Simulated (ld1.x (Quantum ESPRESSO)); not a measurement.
What one change does to a pseudopotential (radium (Ra), TM)

ld1.x (Quantum ESPRESSO) 7.5 input, shortened:

```
&input
   title='Ra', zed=88., rel=0, dft='PZ', iswitch=3,
   config='[Rn] 6d0 7s2 7p0'
 /
 &inputp
   pseudotype=2, tm=.true., lloc=-1, rcloc=2.55,
   nlcc=.true.
 /
3
7S  1  0   2.00   0.00  4.20  4.20  0.0
7P  2  1   0.00   0.00  3.40  3.40  0.0
6D  3  2   0.00   0.00  4.20  4.20  0.0
 &test
   configts(1)='6d0 7s2 7p0'
 /
```

Change: local potential the d channel.

Cutoffs: the cutoffs (Ry, on a coarse ladder) from which the occupation-weighted sum of valence levels, in a spherical-Bessel basis at the reference potential, stays within 10 and 1 mRy of its value at 400 Ry; they do not see the model core or the augmentation charge, which bear on the density cutoff. Errors are all-electron minus pseudo energies relative to the spin-unpolarised reference configuration.

**Question.** How do hardness, ghosts and transferability respond?

**Answer.** Both files are so soft that the ladder of cutoffs tells neither apart; both files keep a bound ghost (p, s); the number of tests that count goes from 9 to 7; of the 7 tests that both files solve, the error grows in 4 and shrinks in 0 by more than 15 % and 0.3 meV (median size 1.2 → 6.7 meV).

```tsv
quantity	base	changed
cutoff, loose	6 Ry	6 Ry
cutoff, tight	6 Ry	6 Ry
bound ghosts	s, p	p, s
tests counted (converged, no solver errors)	9 of 9	7 of 9
error for 6d0 7s1 7p0, meV [ΔE 5.11 eV]	-0.5	-6.9
error for 6d0 7s1.5 7p0, meV [ΔE 2.04 eV]	+0.5	-1.2
error for 6d0 7s1 7p1, meV [ΔE 1.77 eV]	-1.2	+5.3
error for 6d1 7s1 7p0, meV [ΔE 0.55 eV]	-28	-32
error for 6d1 7s0 7p0, meV [ΔE 4.97 eV]	-32	-32
error for 6d0 7s1 7p0 (spin-polarised), meV [ΔE 4.98 eV]	-2.0	-6.7
error for 6d0 7s1.5 7p0 (spin-polarised), meV [ΔE 2.02 eV]	+0.7	-0.9
s: phases at 4.56 bohr within 0.05 rad from the reference energy up to (Ry; the scan ends near 5)	0.2	1.0
p: phases at 4.56 bohr within 0.05 rad from the reference energy up to (Ry; the scan ends near 5)	0.2	-0.1
d: phases at 4.56 bohr within 0.05 rad from the reference energy up to (Ry; the scan ends near 5)	0.8	0.8
```

Base: The cutoffs count occupied waves only; the empty 7p level needs 21 Ry at the loose tolerance. Changed file: Tests not counted: 6d0 7s0 7p1 (solver errors, printed error -187 meV); 6d0 7s0 7p2 (solver errors, printed error -5.9 eV). A true bound ghost makes a file unfit for plane-wave use even where its test errors are small: the radial tests pick states by their node count and pass the ghost by. Where a test does run into it, the solver fails or the error is huge.

Of two timed runs behind this, the shorter needed 1.8 s of wall time and the longer 1.9 s, on one thread (processor not recorded).
